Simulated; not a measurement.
Values are calculated unless marked as measured or tabulated.
The curium ion Cm4+, 92 electrons, occupied as [Rn] 5f6 (the NIST ground configuration). Code: a radial shooting solver on a logarithmic mesh with Libxc functionals. Model: Dirac Kohn-Sham, BLYP, spin-unpolarised, spherical densities, point nucleus; open shells fill j = l - 1/2 first.

Unscreened Slater integrals over Kohn-Sham orbitals (cm^-1). Large and small components are both included. Empty in this configuration: 5f7/2.

\begin{tabular}{lr}
integral & value \\ \hline
F0(5f5/2,5f5/2) & 174360 \\
F2(5f5/2,5f5/2) & 87211 \\
F4(5f5/2,5f5/2) & 57079 \\
F0(5f5/2,6p3/2) & 134820 \\
F2(5f5/2,6p3/2) & 58498 \\
G2(5f5/2,6p3/2) & 35788 \\
G4(5f5/2,6p3/2) & 26999 \\
F0(5f5/2,6p1/2) & 148590 \\
G2(5f5/2,6p1/2) & 49960 \\
F0(5f5/2,6s1/2) & 158070 \\
G3(5f5/2,6s1/2) & 49205 \\
F0(5f5/2,5f7/2) & 172380 \\
F2(5f5/2,5f7/2) & 86157 \\
F4(5f5/2,5f7/2) & 56355 \\
G2(5f5/2,5f7/2) & 86040 \\
G4(5f5/2,5f7/2) & 56292 \\
G6(5f5/2,5f7/2) & 41357 \\
F0(6p3/2,6p3/2) & 118200 \\
F2(6p3/2,6p3/2) & 65040 \\
F0(6p3/2,6p1/2) & 125550 \\
G2(6p3/2,6p1/2) & 64339 \\
F0(6p3/2,6s1/2) & 130040 \\
G1(6p3/2,6s1/2) & 76487 \\
F0(6p3/2,5f7/2) & 134030 \\
F2(6p3/2,5f7/2) & 59014 \\
G2(6p3/2,5f7/2) & 37215 \\
G4(6p3/2,5f7/2) & 27900 \\
F0(6p1/2,6p1/2) & 135280 \\
F0(6p1/2,6s1/2) & 141420 \\
G1(6p1/2,6s1/2) & 97615 \\
F0(6p1/2,5f7/2) & 147500 \\
G4(6p1/2,5f7/2) & 37354 \\
F0(6s1/2,6s1/2) & 148770 \\
F0(6s1/2,5f7/2) & 156730 \\
G3(6s1/2,5f7/2) & 50002 \\
F0(5f7/2,5f7/2) & 170470 \\
F2(5f7/2,5f7/2) & 85192 \\
F4(5f7/2,5f7/2) & 55706 \\
F6(5f7/2,5f7/2) & 40915 \\
\end{tabular}

The calculation behind this took 0.18 s (wall time) on one thread (processor not recorded).
